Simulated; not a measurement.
(Me2Ga-mu-SMe)2 (C₆H₁₈Ga₂S₂) was relaxed with PBE-D4 (def2-SVP) in these states: charge +1 doublet, neutral singlet. The geometries follow in no particular order.

A:

```csv
atom,x (Å),y (Å),z (Å)
Ga1,-0.6482,-0.0680,1.5189
C2,0.4525,0.6773,2.9910
C3,-2.4501,-0.8896,1.6289
S4,-0.6979,1.6172,-0.2353
C5,-2.3734,1.4181,-0.9597
Ga6,0.6509,0.0520,-1.5199
C7,2.4516,0.8662,-1.6876
C8,-0.4918,-0.7139,-2.9487
S9,0.7390,-1.6120,0.2515
C10,2.4080,-1.3591,0.9741
H11,-0.1603,1.3738,3.5996
H12,0.8250,-0.1253,3.6608
H13,1.3250,1.2423,2.6061
H14,-2.7359,-1.3815,0.6777
H15,-2.4602,-1.6613,2.4258
H16,-3.2232,-0.1329,1.8756
H17,-2.4003,1.9425,-1.9333
H18,-2.6322,0.3542,-1.1093
H19,-3.1095,1.8820,-0.2766
H20,3.2135,0.1075,-1.9605
H21,2.4385,1.6393,-2.4828
H22,2.7696,1.3553,-0.7455
H23,-0.8668,0.0749,-3.6327
H24,0.0973,-1.4363,-3.5498
H25,-1.3639,-1.2545,-2.5297
H26,3.1587,-1.7919,0.2866
H27,2.6294,-0.2876,1.1307
H28,2.4550,-1.8885,1.9443
```

B:

```xyz
28

Ga    0.5699    0.0443   -1.8399
C    -0.1443   -1.4521   -2.9032
C     1.7326    1.5936   -2.2014
S    -1.1974    0.9274   -0.3431
C    -1.0060    2.7312   -0.2399
Ga   -0.5560   -0.0465    1.8437
C    -1.7218   -1.5793    2.2582
C     0.1852    1.4683    2.8630
S     1.1851   -0.9600    0.3385
C     0.9556   -2.7586    0.2240
H    -0.5780   -1.0417   -3.8369
H     0.6754   -2.1466   -3.1740
H    -0.9304   -2.0040   -2.3542
H     2.0508    2.0914   -1.2660
H     2.6313    1.2360   -2.7426
H     1.2019    2.3214   -2.8465
H    -1.7313    3.1216    0.4984
H     0.0216    2.9966    0.0786
H    -1.2041    3.1647   -1.2382
H    -1.1877   -2.2910    2.9184
H    -2.6138   -1.2033    2.7979
H    -2.0509   -2.1019    1.3403
H    -0.6255    2.1723    3.1362
H     0.6353    1.0735    3.7957
H     0.9631    2.0049    2.2878
H     1.1324   -3.2019    1.2219
H    -0.0736   -2.9994   -0.1085
H     1.6808   -3.1608   -0.5082
```

Problem. Judge from the bond lengths which geometry belongs to which state (an estimate).

Solution. A is the neutral singlet (Ga1–S4 2.433 Å, S4–Ga6 2.433 Å, Ga1–S9 2.432 Å); B is the charge +1 doublet (Ga1–S4 2.479 Å, S4–Ga6 2.478 Å, Ga1–S9 2.476 Å).

Cost: of two timed runs behind this (PBE-D4/def2-SVP relaxation; inputs of 28 atoms), the shorter took 29 s of wall time and the longer 66 s, on 4 threads of Arm Neoverse V1. Launch command: `dft run in.yaml --threads 4 --pin off --events-out ev --progress --plain --max-ram 6963MiB`. The hosts were shared, and the program was a development build.
